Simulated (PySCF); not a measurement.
## From a computed spectrum to the compound

A species of 8 atoms with charge 2 has these harmonic modes (BP86, small Gaussian bases with core potentials, PySCF 2.14.0):

```csv
cm⁻¹,km/mol,symmetry
51,4.1,a''
111,21.6,a''
259,13.3,a'
356,30.7,a'
480,1.9,a'
573,1.2,a''
729,130.1,a'
913,0.9,a'
946,19.5,a'
986,20.7,a''
1247,205.6,a'
1298,52.7,a'
1344,23.8,a''
1357,102.7,a'
1454,429.7,a'
2938,143.1,a'
2999,42.0,a''
3116,24.4,a'
```

**Question.** Which species is it, and in which structure?

**Answer.** [La(MeCOO)]2+ (singlet):
```xyz
8

La    0.0086    0.0000   -0.8028
O     1.0875    0.0000    1.1770
O    -1.1178    0.0000    1.1564
C    -0.0242    0.0000    1.8885
C    -0.0360    0.0000    3.3531
H    -1.0663    0.0000    3.7528
H     0.5394   -0.8822    3.7229
H     0.5394    0.8822    3.7229
```
Ideal gas at 298.15 K and 1 bar: S = 341.6 J/(mol K), Cp = 85.0 J/(mol K), H − H(0 K) = 18.0 kJ/mol (rigid rotor, harmonic modes, spin degeneracy alone; the modes under 60 cm⁻¹ make these uncertain). 
 This is one of several that fit.

The PySCF run behind this (8 atoms in its input) took 2.1 min (wall time) on 2 threads of Arm Neoverse V2. The host was shared, so the time is rough.
